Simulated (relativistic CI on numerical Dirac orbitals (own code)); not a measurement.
**Slater and spin-orbit integrals, Pu**

These numbers are calculated, not measured: Dirac-Coulomb-Breit CI, KLI orbitals optimised for each configuration, model QED (radiative potential, 1s self-energy scaled to tabulated hydrogen-like ionisation energies), valence Slater integrals scaled by 0.85, P86 correlation energy added to each configuration (own radial code, finite nucleus).

Slater integrals F^k, G^k are unscaled and averaged over j, outside the closed core [Rn]; ζ comes from projecting the Hamiltonian with its Breit term on Σ l·s of the shell.

- 5f6 7s2: F^2(5f,5f) = 67176, F^4(5f,5f) = 43086, F^6(5f,5f) = 31365, ζ(5f) = 2094.6 cm⁻¹; <r>(5f) = 1.464, <r^2>(5f) = 2.852 (bohr units).
- 5f5 7s2 7p: F^2(5f,5f) = 73678, F^4(5f,5f) = 47676, F^6(5f,5f) = 34838, ζ(5f) = 2241.2, F^2(5f,7p) = 6652.7, G^2(5f,7p) = 1633.4, G^4(5f,7p) = 1436.1, ζ(7p) = 3721.1 cm⁻¹; <r>(5f) = 1.34, <r^2>(5f) = 2.226, <r>(7p) = 5.669, <r^2>(7p) = 36.71 (bohr units).
- 5f5 7s2 8s: F^2(5f,5f) = 73759, F^4(5f,5f) = 47732, F^6(5f,5f) = 34879, ζ(5f) = 2237.6, G^3(5f,8s) = 407.14 cm⁻¹; <r>(5f) = 1.338, <r^2>(5f) = 2.214, <r>(8s) = 10.41, <r^2>(8s) = 120.5 (bohr units).

For a near-neutral ion this model can misplace configurations by up to about 10,000 cm⁻¹ (more where the count of f electrons changes) and terms by 10 to 25 % of their spread. Rates follow the energies as ν³ (E1, M1) or ν⁵ (E2), so they and the lifetimes can be off by large factors. The fine structure of a lone outer electron comes out too small, for d and f at times inverted, and misplaced configurations move strength between like terms. 6 of the 37 excited levels that our extract of the measured tables holds in this range could be paired (the sources list more); they are missed by 497 cm⁻¹ on average and 564 at most, and levels without a partner can miss by more. Some levels of the ground configuration have no partner and can miss by 10 % or more.

Averages of the first 5 configurations, taken without configuration mixing, which lowers the lowest level and can move excited configurations by several eV; other configurations of the list can lie among them:

```tsv
Configuration	Parity	States	Average energy above the lowest level (eV)
5f6 7s2	even	3003	6.0
5f5 7s2 7p	even	12012	6.9
5f5 7s2 8s	odd	4004	8.7
5f5 7s2 9s	odd	4004	9.9
5f5 7s 8s2	odd	4004	14.9
```

Run time: the calculation behind this took 3 s (wall time) on one thread (processor not recorded).
